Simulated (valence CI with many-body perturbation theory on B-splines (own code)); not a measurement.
Cm⁸⁰⁺: electric-dipole lines

Calculated by relativistic CI+MBPT: six valence electrons over a frozen Dirac-Fock core [Ne], radial functions for each j: 9 s, 9 p, 8 d, 6 f, 3 g, 1 h, with the one-electron correlation potential Σ1 (screened to all orders), the two-electron term Σ2, the three-electron term Σ3, Breit, model QED; selected single and double excitations, second order for the rest, scaled by the run's own slope (own B-spline code, finite nucleus).

The last digits are not significant, and no measured levels were compared; by estimate large intervals hold to a few tenths of a per cent, small ones and those within an open d or f shell to about a per cent. Among the levels kept, up to 1200 cm⁻¹ of a level comes from second order outside the variational space, and about a tenth of that is noise between levels of different J, which matters for small intervals.

Lines 1 to 50 of 187 in falling wavelength, among levels below 1939.5 eV, chosen from the strongest by gf and those to the six lowest levels. Wavelengths and rates use the calculated energies. Electric multipoles are in the length gauge with retardation, E1 and E2 with the static RPA response of the core. Weak lines are less certain than strong ones. Lines between different terms over intervals too small for the method are left out, as are lines whose strength nearly cancels. The highest levels of a list are the least certain.

Levels are named by their leading jj configuration (3d3/2^4 stands for four electrons in 3d with j = 3/2), which in mixed levels can hold well under half, so a name can repeat and another be missing. Letters in brackets count levels of one name in rising energy.

```tsv
λ vac (nm)	Upper	Lower	A (s⁻¹)	S (a.u.) with core polarisation	S without
7.157	(3s 3p1/2^2 3p3/2^2 3d3/2) J=2 [a]	(3s^2 3p1/2 3p3/2^2 3d3/2) J=1 [d]	5.98e+08	5.41e-04	5.49e-04
6.448	(3s 3p1/2^2 3p3/2^2 3d3/2) J=2 [a]	(3s^2 3p1/2 3p3/2^2 3d3/2) J=1 [c]	7.25e+08	4.80e-04	4.86e-04
6.130	(3s 3p1/2^2 3p3/2^2 3d3/2) J=2 [a]	(3s^2 3p1/2 3p3/2^2 3d3/2) J=2 [c]	1.31e+09	7.46e-04	7.55e-04
5.976	(3s 3p1/2^2 3p3/2^2 3d3/2) J=1 [a]	(3s^2 3p1/2 3p3/2^2 3d3/2) J=2 [c]	8.41e+08	2.66e-04	2.70e-04
5.839	(3s 3p1/2^2 3p3/2^2 3d3/2) J=1 [b]	(3s^2 3p1/2 3p3/2^2 3d3/2) J=1 [d]	2.24e+09	6.59e-04	6.68e-04
5.750	(3s 3p1/2^2 3p3/2^2 3d3/2) J=3 [a]	(3s^2 3p1/2 3p3/2^2 3d3/2) J=2 [c]	6.40e+09	4.20e-03	4.26e-03
5.652	(3s^2 3p1/2 3p3/2 3d3/2^2) J=2	(3s^2 3p1/2 3p3/2^2 3d3/2) J=1 [d]	9.13e+08	4.07e-04	4.12e-04
5.441	(3s 3p1/2^2 3p3/2^2 3d3/2) J=0	(3s^2 3p1/2 3p3/2^2 3d3/2) J=1 [d]	4.07e+09	3.24e-04	3.28e-04
5.394	(3s 3p1/2^2 3p3/2^2 3d3/2) J=3 [a]	(3s^2 3p1/2 3p3/2^2 3d3/2) J=3 [b]	1.93e+09	1.05e-03	1.06e-03
5.359	(3s 3p1/2^2 3p3/2^2 3d3/2) J=1 [b]	(3s^2 3p1/2 3p3/2^2 3d3/2) J=1 [c]	3.01e+09	6.87e-04	6.95e-04
5.251	(3s 3p1/2^2 3p3/2^2 3d3/2) J=4	(3s^2 3p1/2 3p3/2^2 3d3/2) J=3 [b]	1.69e+10	1.09e-02	1.10e-02
5.197	(3s 3p1/2^2 3p3/2^2 3d3/2) J=2 [b]	(3s^2 3p1/2 3p3/2^2 3d3/2) J=1 [d]	7.55e+09	2.61e-03	2.65e-03
5.137	(3s 3p1/2^2 3p3/2^2 3d3/2) J=1 [b]	(3s^2 3p1/2 3p3/2^2 3d3/2) J=2 [c]	2.23e+09	4.47e-04	4.53e-04
5.022	(3s 3p1/2^2 3p3/2^2 3d3/2) J=0	(3s^2 3p1/2 3p3/2^2 3d3/2) J=1 [c]	1.12e+10	7.03e-04	7.12e-04
4.991	(3s^2 3p1/2 3p3/2 3d3/2^2) J=2	(3s^2 3p1/2 3p3/2^2 3d3/2) J=2 [c]	1.13e+09	3.47e-04	3.52e-04
4.964	(3s 3p1/2^2 3p3/2^2 3d3/2) J=3 [a]	(3s^2 3p1/2 3p3/2^2 3d3/2) J=2 [b]	1.07e+09	4.53e-04	4.59e-04
4.813	(3s 3p1/2^2 3p3/2^2 3d3/2) J=2 [b]	(3s^2 3p1/2 3p3/2^2 3d3/2) J=1 [c]	1.43e+10	3.95e-03	4.00e-03
4.810	(3s 3p1/2^2 3p3/2^2 3d3/2) J=1 [c]	(3s^2 3p1/2 3p3/2^2 3d3/2) J=2 [c]	2.04e+09	3.35e-04	3.40e-04
4.776	(3s 3p1/2^2 3p3/2^2 3d3/2) J=3 [b]	(3s^2 3p1/2 3p3/2^2 3d3/2) J=2 [c]	1.35e+09	5.08e-04	5.14e-04
4.721	(3s^2 3p1/2 3p3/2 3d3/2^2) J=2	(3s^2 3p1/2 3p3/2^2 3d3/2) J=3 [b]	2.72e+09	7.07e-04	7.16e-04
4.654	(3s 3p1/2^2 3p3/2^2 3d3/2) J=2 [a]	(3s^2 3p1/2 3p3/2^2 3d3/2) J=3 [a]	5.78e+09	1.44e-03	1.46e-03
4.638	(3s 3p1/2^2 3p3/2^2 3d3/2) J=2 [a]	(3s^2 3p1/2 3p3/2^2 3d3/2) J=1 [b]	9.49e+08	2.34e-04	2.37e-04
4.633	(3s 3p1/2^2 3p3/2^2 3d3/2) J=2 [b]	(3s^2 3p1/2 3p3/2^2 3d3/2) J=2 [c]	7.38e+09	1.81e-03	1.83e-03
4.580	(3s 3p1/2^2 3p3/2^3) J=2	(3s^2 3p1/2 3p3/2^3) J=2	2.40e+10	5.69e-03	5.77e-03
4.574	(3s 3p1/2^2 3p3/2^2 3d3/2) J=3 [a]	(3s^2 3p1/2 3p3/2^2 3d3/2) J=4	3.93e+09	1.30e-03	1.32e-03
4.550	(3s 3p1/2^2 3p3/2^2 3d3/2) J=1 [a]	(3s^2 3p1/2 3p3/2^2 3d3/2) J=1 [b]	1.92e+10	2.68e-03	2.72e-03
4.528	(3s 3p1/2^2 3p3/2^2 3d3/2) J=3 [b]	(3s^2 3p1/2 3p3/2^2 3d3/2) J=3 [b]	9.66e+09	3.10e-03	3.14e-03
4.500	(3s 3p1/2^2 3p3/2^2 3d3/2) J=1 [b]	(3s^2 3p1/2 3p3/2^2 3d3/2) J=2 [b]	5.79e+09	7.81e-04	7.92e-04
4.481	(3s 3p1/2^2 3p3/2^2 3d3/2) J=2 [a]	(3s^2 3p1/2 3p3/2^2 3d3/2) J=2 [a]	2.84e+10	6.30e-03	6.38e-03
4.471	(3s 3p1/2^2 3p3/2^2 3d3/2) J=4	(3s^2 3p1/2 3p3/2^2 3d3/2) J=4	2.85e+10	1.13e-02	1.15e-02
4.435	(3s 3p1/2^2 3p3/2^2 3d3/2) J=1 [a]	(3s^2 3p1/2 3p3/2^2 3d3/2) J=0	1.26e+10	1.63e-03	1.65e-03
4.432	(3s 3p1/2^2 3p3/2^2 3d3/2) J=3 [a]	(3s^2 3p1/2 3p3/2^2 3d3/2) J=3 [a]	3.01e+10	9.05e-03	9.17e-03
4.399	(3s 3p1/2^2 3p3/2^2 3d3/2) J=1 [a]	(3s^2 3p1/2 3p3/2^2 3d3/2) J=2 [a]	1.75e+10	2.20e-03	2.23e-03
4.388	(3s^2 3p1/2 3p3/2 3d3/2^2) J=2	(3s^2 3p1/2 3p3/2^2 3d3/2) J=2 [b]	7.37e+09	1.54e-03	1.55e-03
4.385	(3s 3p1/2^2 3p3/2^3) J=2	(3s^2 3p1/2 3p3/2^3) J=1	3.81e+10	7.94e-03	8.04e-03
4.335	(3s 3p1/2^2 3p3/2^2 3d3/2) J=4	(3s^2 3p1/2 3p3/2^2 3d3/2) J=3 [a]	1.48e+10	5.34e-03	5.41e-03
4.279	(3s^2 3p1/2 3p3/2^2 3d3/2) J=1 [a]	(3s^2 3p1/2 3p3/2^3) J=2	2.74e+10	3.18e-03	3.22e-03
4.275	(3s 3p1/2^2 3p3/2^2 3d3/2) J=3 [a]	(3s^2 3p1/2 3p3/2^2 3d3/2) J=2 [a]	2.10e+10	5.67e-03	5.74e-03
4.271	(3s 3p1/2^2 3p3/2^2 3d3/2) J=2 [a]	(3s^2 3p1/2 3p3/2^2 3d3/2) J=1 [a]	3.27e+10	6.29e-03	6.37e-03
4.247	(3s 3p1/2^2 3p3/2^2 3d3/2) J=1 [c]	(3s^2 3p1/2 3p3/2^2 3d3/2) J=2 [b]	6.76e+10	7.66e-03	7.76e-03
4.220	(3s 3p1/2^2 3p3/2^2 3d3/2) J=3 [b]	(3s^2 3p1/2 3p3/2^2 3d3/2) J=2 [b]	3.50e+09	9.09e-04	9.18e-04
4.196	(3s 3p1/2^2 3p3/2^2 3d3/2) J=1 [a]	(3s^2 3p1/2 3p3/2^2 3d3/2) J=1 [a]	8.77e+09	9.60e-04	9.72e-04
4.109	(3s 3p1/2^2 3p3/2^2 3d3/2) J=2 [b]	(3s^2 3p1/2 3p3/2^2 3d3/2) J=2 [b]	4.52e+10	7.74e-03	7.83e-03
4.109	(3s^2 3p1/2 3p3/2^2 3d3/2) J=1 [a]	(3s^2 3p1/2 3p3/2^3) J=1	1.79e+10	1.83e-03	1.86e-03
4.088	(3s^2 3p1/2 3p3/2^2 3d3/2) J=2 [a]	(3s^2 3p1/2 3p3/2^3) J=2	8.68e+09	1.46e-03	1.48e-03
4.047	(3s 3p1/2^2 3p3/2^2 3d3/2) J=1 [b]	(3s^2 3p1/2 3p3/2^2 3d3/2) J=1 [b]	2.30e+10	2.26e-03	2.29e-03
3.967	(3s^2 3p1/2 3p3/2 3d3/2^2) J=2	(3s^2 3p1/2 3p3/2^2 3d3/2) J=3 [a]	5.11e+10	7.88e-03	7.97e-03
3.965	(3s^2 3p1/2 3p3/2^2 3d3/2) J=1 [b]	(3s^2 3p1/2 3p3/2^3) J=2	8.63e+10	7.96e-03	8.06e-03
3.956	(3s^2 3p1/2 3p3/2 3d3/2^2) J=2	(3s^2 3p1/2 3p3/2^2 3d3/2) J=1 [b]	6.54e+09	9.98e-04	1.01e-03
3.955	(3s 3p1/2^2 3p3/2^2 3d3/2) J=1 [b]	(3s^2 3p1/2 3p3/2^2 3d3/2) J=0	2.84e+10	2.60e-03	2.64e-03
```

The run behind this needed 6.9 min of wall time on one thread of Intel Xeon at 2.3 GHz. The host was shared, so the time is rough.
